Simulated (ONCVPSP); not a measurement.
**Plane-wave convergence, ONCV potential for Am (Z = 95)**

ONCVPSP 4.0.1 input, shortened (lines: element, Z, core and valence counts, functional; n l f; lmax; l rc ep ncon nbas qcut; lloc lpopt rc5 dvloc0; l nproj debl; icmod fcfact rcfact), PBE, scalar-relativistic:

```
  Am 95.00   16    2        4      upf
    1    0    2.00
    2    0    2.00
    2    1    6.00
    3    0    2.00
    3    1    6.00
    3    2   10.00
    4    0    2.00
    4    1    6.00
    4    2   10.00
    4    3   14.00
    5    0    2.00
    5    1    6.00
    5    2   10.00
    5    3    6.00
    6    0    2.00
    6    1    6.00
    6    2    1.00
    7    0    1.00
    2
    0    3.30    0.00    3    6    2.00
    1    3.65    0.24    4    8    2.50
    2    4.00    0.00    4    9    4.00
    4    5    2.10    6.00
    0    1    2.90
    1    2    3.40
    2    2    3.00
    0    0.00    0.00
```

In the p channel the program set the typed energies aside and used 0.050, 3.450 Ha.

Problem. For each optimised wave give the share of its norm inside rc, the residual kinetic energy above qcut (Ha) and the cutoffs (Ha) for errors of 10, 1, 0.1 and 0.01 mHa per electron.

Solution.

```csv
wave,norm inside rc,residual KE,10 mHa,1 mHa,0.1 mHa,0.01 mHa
7s,0.440,1.0e-03,1.2,2.0,7.0,12.3
p projector 1,0.177,1.3e-05,1.1,2.0,2.6,4.0
p projector 2,0.162,2.5e-01,16.4,20.3,25.0,34.2
6d,0.850,7.6e-08,3.6,4.8,5.9,6.6
d projector 2,0.180,8.5e-05,5.5,6.6,7.9,17.8
```

The occupied waves need 4.8 Ha and 7.0 Ha for 1 and 0.1 mHa. The cutoffs count occupied waves only; projector 2 of the p channel, the hardest unoccupied one, needs 20 Ha at the loose tolerance. Note: no bound ghost flagged; GHOST(+) flagged for p at 102.8 eV.

The ONCVPSP run behind this took 7.2 s on one thread (processor not recorded).
